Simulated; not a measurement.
Values are calculated unless marked as measured or tabulated.
Species: Th-. Configuration: [Rn] 6d3 7s2. Code: a radial shooting solver on a logarithmic mesh with Libxc functionals. Model: scalar-relativistic Kohn-Sham, PBEsol, spin-polarised, spherical densities, finite nucleus; open shells are filled with parallel spins first (spin-orbit coupling, left out, can overturn this in heavy ions); Fermi nuclear charge, rms radius 5.7848 fm; hard spherical wall at 20 bohr.

Unscreened Slater integrals over Kohn-Sham orbitals (hartree). They are taken over the spin-up orbitals. Empty in this configuration: 7p.

\begin{tabular}{lr}
integral & value \\ \hline
F0(6d,6d) & 0.25529 \\
F2(6d,6d) & 0.12600 \\
F4(6d,6d) & 0.081280 \\
F0(6d,7s) & 0.22254 \\
G2(6d,7s) & 0.087818 \\
F0(6d,6p) & 0.32026 \\
F2(6d,6p) & 0.13572 \\
G1(6d,6p) & 0.13754 \\
G3(6d,6p) & 0.085650 \\
F0(6d,6s) & 0.33135 \\
G2(6d,6s) & 0.063327 \\
F0(6d,7p) & 0.12121 \\
F2(6d,7p) & 0.033124 \\
G1(6d,7p) & 0.025052 \\
G3(6d,7p) & 0.015620 \\
F0(7s,7s) & 0.20471 \\
F0(7s,6p) & 0.25623 \\
G1(7s,6p) & 0.022472 \\
F0(7s,6s) & 0.26135 \\
G0(7s,6s) & 0.0093256 \\
F0(7s,7p) & 0.11908 \\
G1(7s,7p) & 0.041244 \\
F0(6p,6p) & 0.47543 \\
F2(6p,6p) & 0.25946 \\
F0(6p,6s) & 0.51911 \\
G1(6p,6s) & 0.32423 \\
F0(6p,7p) & 0.12608 \\
F2(6p,7p) & 0.015167 \\
G0(6p,7p) & 0.0018772 \\
G2(6p,7p) & 0.0025278 \\
F0(6s,6s) & 0.58356 \\
F0(6s,7p) & 0.12681 \\
G1(6s,7p) & 0.0032714 \\
F0(7p,7p) & 0.093356 \\
F2(7p,7p) & 0.046115 \\
\end{tabular}

Derived for the open shells (J is the average intra-shell exchange parameter used in DFT+U). 6d: Racah B = F2/49 - 5 F4/441 = 0.001650 hartree, C = 35 F4/441 = 0.006451 hartree, C/B = 3.91, F4/F2 = 0.645, J = (F2 + F4)/14 = 0.01481 hartree.

Time and hardware: the run behind this needed 0.39 s of wall time on one thread (processor not recorded).
